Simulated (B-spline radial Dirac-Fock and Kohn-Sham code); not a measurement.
**Cross section and asymmetry of the 6p3/2 subshell of Bk⁷⁺**

System: berkelium as Bk⁷⁺, [Rn] 5f4. The computed 6p3/2 threshold is 112.5 eV; without correlation, outer thresholds are uncertain by 1 to 2 eV. With an open shell the threshold is an average over the terms of the final ion.

Model: the independent-particle Dirac-Slater model, thresholds from Dirac-Fock. Program: a radial finite-basis atomic code. Interchannel coupling and autoionising resonances are not included, so magnitudes near threshold are approximate.

| kinetic energy (eV) | σ (Mb) | β |
| --- | --- | --- |
| 1.5 | 0.351 | 0.11 |
| 1.9 | 0.348 | 0.10 |
| 2.3 | 0.345 | 0.09 |
| 2.9 | 0.341 | 0.08 |
| 3.7 | 0.336 | 0.06 |
| 4.6 | 0.331 | 0.04 |
| 5.7 | 0.324 | 0.02 |
| 7.2 | 0.315 | -0.01 |
| 9.0 | 0.305 | -0.04 |
| 11.2 | 0.292 | -0.08 |
| 14.0 | 0.280 | -0.10 |
| 17.5 | 0.268 | -0.12 |
| 21.9 | 0.259 | -0.14 |
| 27.4 | 0.246 | -0.21 |
| 34.2 | 0.223 | -0.31 |
| 42.8 | 0.203 | -0.35 |
| 53.5 | 0.183 | -0.40 |
| 66.9 | 0.163 | -0.41 |
| 83.7 | 0.142 | -0.39 |
| 104.7 | 0.122 | -0.33 |
| 130.9 | 0.104 | -0.25 |
| 163.6 | 0.0864 | -0.14 |
| 204.6 | 0.0712 | -0.02 |
| 255.8 | 0.0591 | 0.12 |
| 319.9 | 0.0490 | 0.29 |
| 400.0 | 0.0403 | 0.47 |

The cross section shows no minimum in this range. It is largest at the lowest energy, 0.351 Mb. β ranges from -0.41 (at 66.9 eV) to 0.47.

Run: 16 s of CPU time on 1 thread of Neoverse-N1 (shared host), peak memory 0.41 GiB.
